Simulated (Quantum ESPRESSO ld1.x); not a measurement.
The numbers below are computed, except where a source is named.
Question: Species: Am68+. Configuration: [Ar] 3d9. Level of theory: scalar-relativistic Kohn-Sham, LDA (Slater exchange, VWN5 correlation), spin-polarised, spherical densities, point nucleus; open shells are filled with parallel spins first (ld1.x of Quantum ESPRESSO 7.5). Some entries of the table are withheld. Estimate them.

| orbital | occ. | eigenvalue (eV) | <r> (bohr) | r(max) (bohr) |
|---|---|---|---|---|
| 1s up | 1 | -130251 | 0.01299 | 0.0076 |
| 1s down | 1 | -130251 | 0.01299 | 0.0076 |
| 2s up | 1 | -28348.0 | 0.05440 | 0.046 |
| 2s down | 1 | -28342.6 | 0.05439 | 0.046 |
| 2p up | 3 | -24089.1 | 0.05113 | 0.039 |
| 2p down | 3 | -24084.3 | 0.05112 | 0.039 |
| 3s up | 1 | -10346.3 | 0.1376 | 0.129 |
| 3s down | 1 | -10339.7 | 0.1376 | 0.129 |
| 3p up | 3 | -9153.34 | 0.1413 | 0.132 |
| 3p down | 3 | -9147.02 | 0.1413 | 0.132 |
| 3d up | 5 | (1) | 0.1276 | 0.107 |
| 3d down | 4 | (2) | 0.1277 | 0.107 |

Answer: 
(1) 3d up eigenvalue (eV): -8240.60
(2) 3d down eigenvalue (eV): -8232.92

Time and hardware: the run behind this took 0.72 s of wall time on one thread (processor not recorded).
